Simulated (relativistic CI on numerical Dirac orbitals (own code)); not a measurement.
Lr75+: sensitivity of the levels to the model

Base calculation: Dirac-Coulomb-Breit CI, KLI orbitals optimised for each configuration, QED by a radiative potential, unscaled Slater integrals.

Configuration list (outside the closed core [Ne]): 3s2 3p6 3d10, 3s2 3p6 3d9 4s, 3s2 3p6 3d9 4p, 3s2 3p6 3d9 4d, 3s2 3p5 3d10 4s, 3s2 3p6 3d9 4f, 3s2 3p6 3d8 4s2, 3s2 3p5 3d10 4p, 3s2 3p6 3d8 4s 4p, 3s2 3p5 3d10 4d, 3s2 3p6 3d8 4s 4d, 3s2 3p6 3d9 5s, 3s2 3p6 3d8 4p2, 3s2 3p5 3d9 4s2, 3s2 3p5 3d10 4f, 3s 3p6 3d10 4s. Levels of other configurations are missing.

Variants: (1) Breit term removed; (2) one mean potential for all configurations. Shifts of the energy above 3s2 3p6 3d10 1S_0, in eV, for the lowest level and the first level of each name with at least 55 % of one term (blank where a level changes its place among those of its configuration and J or its character, or is not in the variant):

| Level | Base | Δ(1) | Δ(2) |
| --- | --- | --- | --- |
| 3s2 3p6 3d10 1S_0 | 0.00 | 0.00 | 0.00 |
| 3s2 3p6 3d9 4s 3D_3 | 3409.52 | +2.91 | -1.90 |
| 3s2 3p6 3d9 4s 1D_2 | 3412.86 | +2.66 | -1.90 |
| 3s2 3p6 3d9 4s 3D_1 | 3731.31 | +7.68 | -1.79 |
| 3s2 3p6 3d9 4s 3D_2 | 3733.09 | +8.04 | -1.79 |
| 3s2 3p6 3d9 4p 3F°_2 | 3908.88 | +3.40 | -1.90 |
| 3s2 3p6 3d9 4p 3F°_4 | 4198.14 | +4.30 | -1.95 |
| 3s2 3p6 3d9 4p 1P°_1 | 4201.80 | +3.76 | -1.94 |
| 3s2 3p6 3d9 4p 3D°_3 | 4206.58 | +3.77 | -1.93 |
| 3s2 3p5 3d10 4s 3P°_2 | 4341.39 | +10.21 | -2.56 |
| 3s2 3p5 3d10 4s 1P°_1 | 4347.51 | +10.26 | -2.55 |
| 3s2 3p6 3d9 4p 3P°_0 | 4515.60 | +8.33 | -1.78 |
| 3s2 3p6 3d9 4d 1P_1 | 4558.47 | +7.39 | -2.14 |
| 3s2 3p6 3d9 4d 3G_5 | 4560.70 | +7.93 | -2.13 |
| 3s2 3p6 3d9 4d 3D_3 | 4567.69 | +6.97 | -2.12 |
| 3s2 3p6 3d9 4d 3F_4 | 4570.63 | +7.08 | -2.12 |
| 3s2 3p6 3d9 4d 3P_0 | 4613.18 | +5.89 | -1.72 |
| 3s2 3p6 3d9 4d 3G_3 | 4764.94 | +10.90 | -2.01 |
| 3s2 3p6 3d9 4d 3F_2 | 4775.06 | +10.07 | -1.99 |
| 3s2 3p6 3d9 4f 3P°_0 | 4800.00 | +5.99 | -2.52 |
| 3s2 3p6 3d9 4f 3P°_1 | 4806.22 | +7.11 | -2.51 |
| 3s2 3p6 3d9 4d 1S_0 | 4822.94 | +8.81 | -1.29 |

At this charge energies of transitions that change n are usually good to better than 1 %, and those within a shell (Δn = 0) to a few per cent.

Ionisation energy from the two ground configurations alone: base 9921.59 eV; Breit term removed 9932.9 eV. The NIST ASD value (theoretical) is 9920 eV.

LS names give the leading component of a level, which can be under half, so a name can repeat, a term be missing and a line seem to break the LS rules.

Cost: 3 timed runs behind this took 0.57 to 1.1 s of wall time each, on one thread (processor not recorded).
